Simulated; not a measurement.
Reactions of ClGeH₆NSi (`N[SiH](Cl)[GeH3]`).

Program: an electronic-structure code. Geometries: PBE0-D4/def2-TZVP. ΔE: electronic, gas phase. CCSD(T)/CBS adds triple-zeta CCSD(T) − MP2 to the extrapolated MP2 energy (def2 sets, frozen cores). This one scheme is used for every species, atoms too. Functionals use def2-TZVPP. B3LYP here is the variant with VWN-RPA as its local correlation; programs differ in this. Open shells (•) are unrestricted, without spin–orbit coupling. Spin–orbit coupling would lower the free atoms: a little for Cl, Si; clearly for Ge. def2 core potentials past Kr. For Br, Ge, Se, Sn outer-core shells are correlated without core-valence functions, so the limit isn't a true one: a few kJ/mol of doubt a bond, and 10 to 20 or more in all where bonds break to atoms. Scalar relativity is left out up to krypton. Each species was taken in one conformer, which may not be the lowest.

| reaction | B3LYP-D4 (kJ/mol) | ωB97M-V (kJ/mol) | PBE-D4 (kJ/mol) | CCSD(T)/CBS(def2) (kJ/mol) |
| --- | --- | --- | --- | --- |
| `N[SiH](Cl)[GeH3]` → GeH₄ + `N[Si]Cl` | 128 | 126 | 135 | 138 |
| `N[SiH](Cl)[GeH3]` + `C[Se]C(O)F` → `C[Se][GeH3]` + `N[Si@@H](Cl)[C@H](O)F` | -65 | -67 | -54 | -64 |
| `N[SiH](Cl)[GeH3]` → Cl• + Ge• + 6 H• + N• + Si• | 3020 | 3033 | 3032 | 3043 |
| `N[SiH](Cl)[GeH3]` + HBr → `N[SiH](Cl)Br` + GeH₄ | -82 | -88 | -74 | -85 |
| `N[SiH](Cl)[GeH3]` + CH₄ → `C[SiH](Cl)[GeH3]` + NH₃ | 63 | 61 | 56 | 59 |
| `N[SiH](Cl)[GeH3]` + `FBOC(F)(F)F` → `FC(F)(F)[O][GeH3]` + `N[SiH](Cl)BF` | 137 | 140 | 140 | 140 |
| `N[SiH](Cl)[GeH3]` + HCl → `Cl[SiH](Cl)[GeH3]` + NH₃ | -36 | -37 | -40 | -37 |
| `N[SiH](Cl)[GeH3]` + NH₃ → `N[SiH](N)[GeH3]` + HCl | 53 | 54 | 57 | 53 |
| `N[SiH](Cl)[GeH3]` → `[NH2][GeH3]` + `[SiH]Cl` | 270 | 269 | 279 | 276 |
| `N[SiH](Cl)[GeH3]` + `C[O][Sn]([F])([F])[F]` → `C[O][Sn]([F])([F])[GeH3]` + `N[SiH](F)Cl` | -175 | -176 | -159 | -171 |

Largest T1 diagnostic: 0.015, for `C[O][Sn]([F])([F])[F]`.

Wall-clock times of runs on species here (2 to 12 atoms): PBE-D4/def2-TZVPP single point (22 runs), 0.25 to 7 s each on 2 to 4 threads, plus one NVIDIA H100 GPU for one of the runs; CCSD(T)/def2-TZVPP single point (22 runs), 0.25 s to 6.7 min each on 2 to 4 threads, plus one NVIDIA H100 GPU for one of the runs. They ran on various AMD EPYC, Arm Neoverse and Intel Xeon processors (where recorded). Some hosts and some GPUs were shared, and the program was a development build.
